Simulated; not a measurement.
Program: an electronic-structure code. Geometries: PBE0-D4/def2-TZVP. ΔE: electronic, gas phase. CCSD(T)/CBS adds triple-zeta CCSD(T) − MP2 to the extrapolated MP2 energy (def2 sets, frozen cores). This one scheme is used for every species. Functionals use def2-TZVPP. Each species was taken in one conformer, which may not be the lowest.

Consider the substitution at a C–N bond: `NC[SiH2]S` + `O[SiH3]` → `[SiH3]OC[SiH2]S` + NH₃.

| level | ΔE (kJ/mol) |
| --- | --- |
| ωB97M-V | 12.2 |
| B2PLYP | 13.1 |

Q: What does CCSD(T)/CBS give? (Estimate.)

A: the program gave: +13.2 kJ/mol. The listed levels differ from it by -1.0, -0.1 kJ/mol.

Largest T1 diagnostic among the species: 0.012.

The D4 term adds −6.2 kJ/mol with B3LYP and −3.8 kJ/mol with PBE0; it sums over pairs of atoms, weighted by their polarisabilities, and B3LYP, whose exchange is more repulsive, gets the larger term.

B3LYP here is the variant with VWN-RPA as its local correlation; programs differ in this.

CCSD(T)/CBS has its own doubt, a few kJ/mol and more with outer-core shells, so smaller differences from it don't rank the levels.

Wall-clock times of runs on species here (4 to 13 atoms): PBE0-D4/def2-TZVPP single point (4 runs), 0.46 to 6 s each; CCSD(T)/def2-TZVPP single point (4 runs), 1.6 s to 7.1 min each. They ran on 2 to 4 threads of AMD EPYC 7R13 or Arm Neoverse V1 (where recorded). Some hosts were shared with other jobs. The program was a development build.
